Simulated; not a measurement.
Species: Rf I. Configuration: [Rn] 5f14 6d2 7s2. Method: scalar-relativistic Kohn-Sham, PBE, spin-unpolarised, spherical densities, point nucleus; computed with a radial shooting solver on a logarithmic mesh with Libxc functionals.

Normalised radial functions P(r) = r R(r), r in bohr:

r,6s,5f
0.00107,0.1110,0.0000
0.001473,0.1286,0.0000
0.002029,0.1454,0.0000
0.002772,0.1579,0.0000
0.003817,0.1623,0.0000
0.005257,0.1515,0.0000
0.007182,0.1183,0.0001
0.00989,0.0542,0.0003
0.01362,-0.0408,0.0010
0.01861,-0.1472,0.0028
0.02562,-0.2267,0.0082
0.03529,-0.2080,0.0226
0.04821,-0.0466,0.0566
0.06639,0.2077,0.1317
0.09143,0.3252,0.2680
0.1249,0.0851,0.4510
0.172,-0.3552,0.6000
0.2369,-0.3603,0.5291
0.3236,0.2548,0.1144
0.4457,0.6349,-0.5429
0.6137,-0.0108,-1.0426
0.8452,-0.9370,-1.0914
1.155,-1.1011,-0.8088
1.59,-0.6399,-0.4527
2.19,-0.2045,-0.1961
2.992,-0.0361,-0.0670
4.12,-0.0028,-0.0160
5.673,-0.0001,-0.0024
7.751,0.0000,-0.0002
10.67,0.0000,0.0000

6s: eigenvalue -77.648 eV, 5 radial nodes at r = 0.0120, 0.0513, 0.133, 0.289, 0.612 bohr, <r> = 1.14 bohr, 90 % of the charge inside 1.62 bohr. 5f: eigenvalue -17.454 eV, 1 radial node at r = 0.344 bohr, <r> = 0.942 bohr, 90 % of the charge inside 1.48 bohr.

Timing: the run behind this needed 0.25 s of wall time on one thread (processor not recorded).
